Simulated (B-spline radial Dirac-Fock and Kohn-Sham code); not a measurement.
**Binding energies of No²²⁺ at several levels of theory**

System: nobelium as No²²⁺ in the configuration [Xe] 4f14 5d10 6s2.

The density-functional columns are spherical, spin-unpolarised Dirac-Kohn-Sham results without Breit or QED terms: −ε is minus the orbital energy of the initial state and ΔSCF the difference of two total energies. The reference in the last column comes from multi-electron Dirac-Fock with separately optimised hole states, Breit and Lamb-shift corrections added in first order. All numbers are from a radial B-spline solver, in eV; a selection of levels is shown. For the 1s level of heavy atoms much of the gap between ΔSCF and the reference is the Breit and QED part, -1065.7 eV here; for other levels the error of the functional can be larger.

```tsv
level	LDA −ε	LDA ΔSCF	Dirac-Fock
1s	149899.5	150834.1	149757.6
2s	29597.4	29789.7	29792.2
2p1/2	28719.2	28972.6	28816.0
2p3/2	22241.0	22425.2	22411.6
3s	8107.5	8173.4	8248.5
3p1/2	7692.7	7764.1	7802.5
3p3/2	6159.7	6219.7	6275.1
3d3/2	5504.8	5575.7	5594.0
3d5/2	5214.9	5282.3	5308.5
4s	2567.0	2600.8	2656.5
4p1/2	2371.8	2406.0	2448.1
4p3/2	1948.9	1979.8	2023.5
4d3/2	1640.6	1672.0	1699.2
4d5/2	1566.1	1596.7	1624.4
4f5/2	1160.9	1193.3	1195.8
4f7/2	1139.8	1171.8	1175.3
5s	981.7	1001.6	1019.7
5p1/2	897.9	917.4	927.5
5p3/2	777.1	794.9	808.0
5d3/2	650.4	667.4	666.4
5d5/2	630.7	647.3	647.1
6s	491.4	503.1	495.6
```

For the outermost level NIST gives 496 ± 4 eV (theoretical); the differences from it are LDA −ε -4.56, LDA ΔSCF +7.13, Dirac-Fock -0.41 eV.

Values without a named source are computed, but for edge energies of neutral atoms, which are taken from tables.
